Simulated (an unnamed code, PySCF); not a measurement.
Stretching the O3–H4 bond in H2OPb (SMILES [OH][PbH]) (multiplicity 1 held, fragments rigid). Energies count from the point at 0.964 Å.
Geometry at that point (charge 0, multiplicity 1):
| atom | x (Å) | y (Å) | z (Å) |
|---|---|---|---|
| Pb | -0.1201 | -0.1016 | 0.1405 |
| H | -1.4864 | 0.0214 | -1.1432 |
| O | 1.2989 | 0.8935 | -1.0580 |
| H | 0.9450 | 1.1577 | -1.9145 |

Restricted levels (R-, RO-) in cc, def2 and unpolarised 6-31G sets keep to the state of the molecule at rest. U- levels take the lowest unrestricted solution at each point, which mixes spins at long bonds. Curves can end on different states.

Cores are frozen in the correlated methods. Filled d and f shells under p-block atoms count as core. Rows in LANL2DZ carry no dispersion term and start afresh at each structure. LANL2DZ brings its own core potentials from Na on.

Programs: unnamed code (Gaussian basis) for Hartree–Fock, density functionals and correlated methods; PySCF for LANL2DZ rows. Each number belongs to the level named beside it. In def2 rows elements past Kr take small-core potentials, without spin–orbit coupling.

Problem. One of these levels gives 75.18 kcal/mol for the energy at R = 3.084 Å. Name it.
(A) U-HF/LANL2DZ
(B) R-PBE/def2-TZVPP
(C) R-wB97X-V/def2-TZVPP
(D) R-CCSD(T)/def2-TZVPP

Solution. A, U-HF/LANL2DZ. The others give 140.70 (R-PBE/def2-TZVPP), 183.27 (R-wB97X-V/def2-TZVPP), 102.56 (R-CCSD(T)/def2-TZVPP). At so long a bond, coupled cluster on a closed-shell reference breaks down (its curve ends too high or turns over), so the R-CCSD(T) value reflects a failure of the method and is not the bond's true energy.

Doubts at one or more of the structures used: a spin-contaminated determinant (U-HF/LANL2DZ); a restricted determinant that unrestricted orbitals would lower (R-PBE/def2-TZVPP, R-wB97X-V/def2-TZVPP, R-CCSD(T)/def2-TZVPP); other coupled-cluster roots lie near (R-CCSD(T)/def2-TZVPP); T1 above 0.05 (R-CCSD(T)/def2-TZVPP).

The unnamed code is a first-principles code.
